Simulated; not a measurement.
Start from `FCC(F)(F)OC(F)C(F)F` and change one atom or group to get `COC(F)C(F)F`.

PBE0-D4/def2-TZVP geometries, multiplicity 1. Each molecule was computed in one conformer, which needn't be the lowest.

```json
{"property": "ideal-gas entropy at 298 K and 1 bar (rigid rotor, harmonic PBE0-D4/def2-TZVP) / J/(mol·K)", "`FCC(F)(F)OC(F)C(F)F`": "442"}
{"property": "HOMO–LUMO gap (PBE/def2-TZVPP) / eV", "`FCC(F)(F)OC(F)C(F)F`": "8.16"}
{"property": "LUMO energy (B3LYP/def2-TZVPP) / eV", "`FCC(F)(F)OC(F)C(F)F`": "0.78"}
{"property": "HOMO energy (ωB97M-V/def2-TZVPP) / eV", "`FCC(F)(F)OC(F)C(F)F`": "-12.32"}
{"property": "LUMO energy (PBE0/def2-TZVPP) / eV", "`FCC(F)(F)OC(F)C(F)F`": "1.14"}
{"property": "HOMO energy (B3LYP/def2-TZVPP) / eV", "`FCC(F)(F)OC(F)C(F)F`": "-9.70"}
```

Give the same properties after the change, and the shifts. (Estimate.)

The calculation gave: 
```json
{"property": "ideal-gas entropy at 298 K and 1 bar (rigid rotor, harmonic PBE0-D4/def2-TZVP) / J/(mol·K)", "`COC(F)C(F)F`": "358", "shift": "-84"}
{"property": "HOMO–LUMO gap (PBE/def2-TZVPP) / eV", "`COC(F)C(F)F`": "7.55", "shift": "-0.61"}
{"property": "LUMO energy (B3LYP/def2-TZVPP) / eV", "`COC(F)C(F)F`": "0.87", "shift": "0.09"}
{"property": "HOMO energy (ωB97M-V/def2-TZVPP) / eV", "`COC(F)C(F)F`": "-11.29", "shift": "1.03"}
{"property": "LUMO energy (PBE0/def2-TZVPP) / eV", "`COC(F)C(F)F`": "1.23", "shift": "0.09"}
{"property": "HOMO energy (B3LYP/def2-TZVPP) / eV", "`COC(F)C(F)F`": "-8.63", "shift": "1.07"}
```

With PBE0 the HOMO rises by 1.04 eV and the LUMO rises by 0.09 eV, so the gap narrows by about 0.95 eV. PBE moves the HOMO by 0.91 eV and ωB97M-V by 1.03 eV. The zero-point energy changes by -14.7 kJ/mol with -9 modes. Modes under 60 cm⁻¹, often nearly free rotors, make the harmonic entropy too high.

Positive LUMOs are unbound, so they and the gaps depend on the basis.

B3LYP here is the variant with VWN-RPA as its local correlation; programs differ in this.

Wall times of runs on species here (12 to 15 atoms): PBE0-D4/def2-TZVPP single point (2 runs), 2.2 to 6 s each on 4 to 8 threads, plus one NVIDIA H100 GPU for one of the runs; PBE0-D4/def2-TZVP vibrational analysis (2 runs), 1.8 to 2.2 min each on 4 to 8 threads, plus one NVIDIA H100 GPU for one of the runs. They ran on AMD EPYC 7R13 or Arm Neoverse V2. The hosts and some GPUs were shared with other jobs. The program was a development build.
